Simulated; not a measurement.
Calculated with an electronic-structure code (gas phase, PBE0-D4/def2-TZVP geometries, no zero-point term in ΔE). CCSD(T)/CBS adds triple-zeta CCSD(T) − MP2 to the extrapolated MP2 energy (def2 sets, frozen cores). DFT in def2-TZVPP. For Br outer-core shells are correlated without core-valence functions, which leaves a few kJ/mol of doubt a bond. Scalar relativity is left out up to krypton. One conformer a species, not always the lowest.

Consider the redistribution: `[F][Al]([SH])[Br]` + `CC1(S)[SiH2]S1` → `[SH][Al]([SH])[Br]` + `CC1(F)[SiH2]S1`.

Question: Is it downhill or uphill in electronic energy at CCSD(T)/CBS, and by how much? (Estimate.)

Answer: The calculation gave: Uphill: ΔE = +1.14 eV.

Question: What do these levels give: B2PLYP, PBE0, SCS-MP2/def2-TZVPP, HF/def2-QZVPP, MP2/def2-QZVPP, SCS-MP2/def2-QZVPP? (An estimate is asked.)

Answer: The calculation gave: B2PLYP 1.08, PBE0 0.93, SCS-MP2/def2-TZVPP 1.21, HF/def2-QZVPP 1.03, MP2/def2-QZVPP 1.29, SCS-MP2/def2-QZVPP 1.24 eV.

Largest T1 diagnostic among the species: 0.013.

In def2-TZVPP, CCSD(T) changes the Hartree–Fock value by +0.12 eV (the triples alone add +0.00 eV) and MP2 changes it by +0.27 eV. The D4 term adds +0.07 eV with B3LYP and +0.03 eV with PBE0; it sums over pairs of atoms, weighted by their polarisabilities, and B3LYP, whose exchange is more repulsive, gets the larger term. From PBE to PBE0 (25 % exact exchange), in def2-TZVPP and without D4, ΔE moves by +0.04 eV.

B3LYP here is the variant with VWN-RPA as its local correlation; programs differ in this.

Wall-clock times of runs on species here (5 to 11 atoms): PBE0-D4/def2-TZVPP single point (4 runs), 3.3 to 30 s each on 2 to 4 threads; PBE0-D4/def2-TZVP relaxation (4 runs), 24 s to 6.1 min each on 2 to 4 threads; CCSD(T)/def2-QZVPP single point, 2.1 min on one NVIDIA H100 GPU, with 2 threads; PBE0-D4/def2-TZVP vibrational analysis, 2.5 min on 2 threads. They ran on Arm Neoverse V1 or Arm Neoverse V2 (where recorded). Some hosts and some GPUs were shared, and the program was a development build.
